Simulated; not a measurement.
Fractional charge and spin in the 6s shell of neptunium: the spin-up occupation runs from 0 to 1 and the spin-down occupation from 0 to 1; the fullest corner is Np2+, [Xe] 4f14 5d10 5f(up 2.5, down 2.5) 6p6 6s(up 1, down 1). All-electron calculation, scalar-relativistic Kohn-Sham, PBEsol, spin-polarised, spherical densities, finite nucleus; Fermi nuclear charge, rms radius of each element as measured or else 0.836 A^(1/3) + 0.57 fm. Program: a radial shooting solver on a logarithmic mesh with Libxc functionals. Energy (eV) above the fullest corner. The planes named below are the two flat planes that join the four corners, with an edge along up + down = one added electron.

down \ up        0     0.25      0.5    0.75       1
0          145.899  124.739  104.409  84.901  66.203
0.25       124.739  104.460   85.001  66.351  48.498
0.5        104.409   85.001   66.401  48.596  31.573
0.75        84.901   66.351   48.596  31.622  15.413
1           66.203   48.498   31.573  15.413   0.000

Corners above the fullest one (they belong to Np3+ and the next ion): (up 1, down 0) 66.203 eV, (up 0, down 1) 66.203 eV, (up 0, down 0) 145.90 eV. With half an added electron in each spin the energy lies 0.198 eV from the planes, and with half an added electron in spin up alone -1.642 eV. The planes are only a guide here: the flat-plane condition holds for ground states with one frontier orbital, while this shell lies below other occupied shells, so the corners above the fullest one are inner-hole states and not the ground states of those ions.

Cost: 15 timed runs behind this took 0.39 to 5.6 s of wall time each (median 0.41 s), on one thread (processor not recorded).
